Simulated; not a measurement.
Reactions of FH₂O₂Sc, SMILES `[OH][Sc]([OH])[F]`.

Program: an electronic-structure code. Geometries: PBE0-D4/def2-TZVP. ΔE: electronic, gas phase. CCSD(T)/CBS adds triple-zeta CCSD(T) − MP2 to the extrapolated MP2 energy (def2 sets, frozen cores). This one scheme is used for every species. Double bonds are as drawn, so ΔE can hold a change between cis and trans. Functionals use def2-TZVPP. Elements past krypton have def2 core potentials. For Br, Ge, Mo, Sc, Se, Sn outer-core shells are correlated without core-valence functions, which leaves a few kJ/mol of doubt a bond. Scalar relativity is left out up to krypton. One conformer a species, not always the lowest.

| reaction | CCSD(T)/CBS(def2) (eV) |
| --- | --- |
| `[OH][Sc]([OH])[F]` + HCl → `[OH][Sc]([OH])[Cl]` + H–F | -0.03 |
| `[OH][Sc]([OH])[F]` + CH₄ → `[CH3][Sc]([OH])[OH]` + H–F | ? |
| `[OH][Sc]([OH])[F]` + `C[O][Ge]([CH3])([Cl])[Se]C` → `C[O][Sc]([OH])[OH]` + `C[Se][Ge]([CH3])([F])[Cl]` | 0.30 |
| `[OH][Sc]([OH])[F]` + HCl → `[OH][Sc]([F])[Cl]` + H₂O | ? |
| `[OH][Sc]([OH])[F]` + `C[O][Sn]([NH2])([F])[F]` → `[NH2][Sc]([OH])[F]` + `C[O][Sn]([OH])([F])[F]` | 0.62 |
| `[OH][Sc]([OH])[F]` + NH₃ → `[NH2][Sc]([OH])[F]` + H₂O | 0.70 |
| `[OH][Sc]([OH])[F]` + `C[O][Mo](=[O])([Cl])([Cl])[Cl]` → `[OH][Sc]([F])[Cl]` + `C[O][Mo](=[O])([OH])([Cl])[Cl]` | ? |
| `[OH][Sc]([OH])[F]` + `[SiH3]O/C=C\Br` → `[OH][Sc]([OH])[O][SiH3]` + `F/C=C/Br` | 0.42 |
| `[OH][Sc]([OH])[F]` + `NC1(F)BN1` → `[NH2][Sc]([OH])[F]` + `OC1(F)BN1` | 0.83 |
| `[OH][Sc]([OH])[F]` + H–F → `[OH][Sc]([F])[F]` + H₂O | -0.50 |

Problem. Fill in the missing values. (Best estimate.)

Solution. Computed: `[OH][Sc]([OH])[F]` + CH₄ → `[CH3][Sc]([OH])[OH]` + H–F: +2.52 eV; `[OH][Sc]([OH])[F]` + HCl → `[OH][Sc]([F])[Cl]` + H₂O: -0.50 eV; `[OH][Sc]([OH])[F]` + `C[O][Mo](=[O])([Cl])([Cl])[Cl]` → `[OH][Sc]([F])[Cl]` + `C[O][Mo](=[O])([OH])([Cl])[Cl]`: -0.31 eV.

Largest T1 diagnostic: 0.025, for `C[O][Mo](=[O])([Cl])([Cl])[Cl]`.

Wall-clock times of runs on species here (2 to 16 atoms): PBE0-D4/def2-TZVPP single point (23 runs), 0.15 to 8.5 s each on 2 to 4 threads, plus one NVIDIA H100 GPU for 4 of the runs; PBE0-D4/def2-TZVP vibrational analysis (21 runs), 0.8 s to 20 min each on 2 to 4 threads, plus one NVIDIA H100 GPU for 5 of the runs. They ran on various AMD EPYC, Arm Neoverse and Intel Xeon processors (where recorded). Some hosts and some GPUs were shared with other jobs. The program was a development build.
